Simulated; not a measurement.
All-electron atom: No XXXVI in [Kr] 4d10 4f14 5s1.5 5p5.5 (fractional occupations, a model configuration). Calculated with a radial shooting solver on a logarithmic mesh with Libxc functionals: scalar-relativistic Kohn-Sham, PBE, spin-unpolarised, spherical densities, point nucleus.

Normalised radial functions P(r) = r R(r), r in bohr:

r,4s,5s,5p
0.001395,0.4934,0.2801,0.0166
0.001802,0.5514,0.3130,0.0247
0.002327,0.6043,0.3429,0.0365
0.00303,0.6455,0.3661,0.0544
0.003914,0.6613,0.3748,0.0794
0.005097,0.6372,0.3607,0.1160
0.006584,0.5568,0.3145,0.1650
0.008573,0.3962,0.2226,0.2319
0.01107,0.1535,0.0840,0.3124
0.01431,-0.1684,-0.0994,0.4027
0.01863,-0.5412,-0.3107,0.4890
0.02406,-0.8508,-0.4839,0.5344
0.03133,-0.9688,-0.5442,0.4921
0.04047,-0.7374,-0.4017,0.3145
0.05228,-0.1100,-0.0334,-0.0137
0.06808,0.7647,0.4622,-0.4322
0.08794,1.3588,0.7602,-0.7117
0.1145,1.1274,0.5338,-0.5923
0.1479,-0.0508,-0.2234,0.0135
0.1911,-1.5280,-0.9663,0.7684
0.2488,-2.3019,-0.8852,0.9899
0.3214,-1.9219,0.1940,0.2502
0.4185,-0.9831,1.4285,-0.9987
0.5406,-0.3120,1.7060,-1.6482
0.7039,-0.0519,1.0527,-1.2854
0.9093,-0.0044,0.3591,-0.5535
1.175,-0.0001,0.0616,-0.1239
1.529,0.0000,0.0041,-0.0114

4s: eigenvalue -3135.8 eV, 3 radial nodes at r = 0.0126, 0.0541, 0.147 bohr, <r> = 0.268 bohr, 90 % of the charge inside 0.382 bohr. 5s: eigenvalue -1474.9 eV, 4 radial nodes at r = 0.0125, 0.0533, 0.139, 0.310 bohr, <r> = 0.511 bohr, 90 % of the charge inside 0.712 bohr. 5p: eigenvalue -1276.9 eV, 3 radial nodes at r = 0.0518, 0.147, 0.339 bohr, <r> = 0.561 bohr, 90 % of the charge inside 0.785 bohr.

Run time: the run behind this took 0.18 s on one thread (processor not recorded).
